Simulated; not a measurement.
Exchange energies: the exact (Fock) value of the Kohn-Sham orbitals and density-functional approximations, as 100 (|E| - |E exact|)/|E exact|, negative where the magnitude is too small. Species: Mg [Ne] 3s2; Mn+ [Ar] 3d5 4s1; Ru3+ [Kr] 4d5. Method: non-relativistic Kohn-Sham, PBE, spin-polarised, spherical densities, point nucleus; computed with a radial shooting solver on a logarithmic mesh with Libxc functionals. Every spin shell is full or empty, so the densities are truly spherical. Functionals are evaluated on that one density, not self-consistently.

[
 {"functional": "exact (hartree)", "Mg": "-15.9554", "Mn+": "-50.7862", "Ru3+": "-128.350"},
 {"functional": "LDA", "Mg": "-8.53", "Mn+": "-6.44", "Ru3+": "-5.18"},
 {"functional": "B88", "Mg": "+0.16", "Mn+": "+0.22", "Ru3+": "0.00"},
 {"functional": "PBE", "Mg": "-0.37", "Mn+": "-0.29", "Ru3+": "-0.47"},
 {"functional": "PBEsol", "Mg": "-3.58", "Mn+": "-2.78", "Ru3+": "-2.41"},
 {"functional": "PW86", "Mg": "+0.83", "Mn+": "+0.45", "Ru3+": "-0.16"},
 {"functional": "WC", "Mg": "-1.60", "Mn+": "-1.05", "Ru3+": "-0.95"},
 {"functional": "G96", "Mg": "+0.18", "Mn+": "+0.40", "Ru3+": "+0.30"},
 {"functional": "EV93", "Mg": "+1.93", "Mn+": "+0.65", "Ru3+": "-0.22"},
 {"functional": "revTPSS", "Mg": "-0.16", "Mn+": "-0.50", "Ru3+": "-0.92"},
 {"functional": "r2SCAN", "Mg": "+0.15", "Mn+": "+0.13", "Ru3+": "-0.09"},
 {"functional": "Tao-Mo", "Mg": "+0.19", "Mn+": "-0.27", "Ru3+": "-0.80"},
 {"functional": "MVS", "Mg": "-0.10", "Mn+": "+0.03", "Ru3+": "+0.04"}
]

Run times: 3 timed runs behind this took 0.12 to 0.17 s of wall time each, on one thread (processor not recorded).
